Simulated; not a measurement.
Reactions of C$_{2}$H$_{3}$NSe (`N#CC[SeH]`).

Gas-phase electronic energies from the program, PBE0-D4/def2-TZVP geometries. CCSD(T)/CBS adds triple-zeta CCSD(T) − MP2 to the extrapolated MP2 energy (def2 sets, frozen cores). This one scheme is used for every species. Functionals use def2-TZVPP. B3LYP here is the variant with VWN-RPA as its local correlation; programs differ in this. For Se outer-core shells are correlated without core-valence functions, which leaves a few kJ/mol of doubt a bond. Scalar relativity is left out up to krypton. Each species was taken in one conformer, which may not be the lowest.

| reaction | CCSD(T)/CBS(def2) (kJ/mol) |
| --- | --- |
| `N#CC[SeH]` + `OCO` → `N#COCO` + `C[SeH]` | 68 |
| `N#CC[SeH]` + `C=N` → `C=NC[SeH]` + `C#N` | ? |
| `N#CC[SeH]` + H₂Se → `[SeH][SeH]` + `CC#N` | -64 |
| `N#CC[SeH]` + HCl → `N#CCCl` + H₂Se | 29 |
| `N#CC[SeH]` + PH₃ → `P[SeH]` + `CC#N` | -81 |
| `N#CC[SeH]` + `[AlH3]` → `[AlH2][SeH]` + `CC#N` | -199 |
| `N#CC[SeH]` + `O=CO[SiH3]` → `O=C([SeH])O[SiH3]` + `CC#N` | ? |
| `N#CC[SeH]` + CH₃OH → `COCC#N` + H₂Se | 25 |
| `N#CC[SeH]` + `OC(O)O` → `N#COC(O)O` + `C[SeH]` | ? |
| `N#CC[SeH]` + SiH₄ → `[SiH3]C[SeH]` + `C#N` | -22 |

Task: Fill in the missing values. (Estimate.)

Result: the program gave: `N#CC[SeH]` + `C=N` → `C=NC[SeH]` + `C#N`: +28.7 kJ/mol; `N#CC[SeH]` + `O=CO[SiH3]` → `O=C([SeH])O[SiH3]` + `CC#N`: -40.8 kJ/mol; `N#CC[SeH]` + `OC(O)O` → `N#COC(O)O` + `C[SeH]`: +66.9 kJ/mol.

Largest T1 diagnostic: 0.016, for `O=CO[SiH3]`.

Wall times of runs on species here (2 to 10 atoms): PBE0-D4/def2-TZVPP single point (24 runs), 0.2 to 5.5 s each; PBE0-D4/def2-TZVP vibrational analysis (22 runs), 1.5 s to 5.5 min each. They ran on 2 to 4 threads of various AMD EPYC, Arm Neoverse and Intel Xeon processors (where recorded). Some hosts were shared, and the program was a development build.
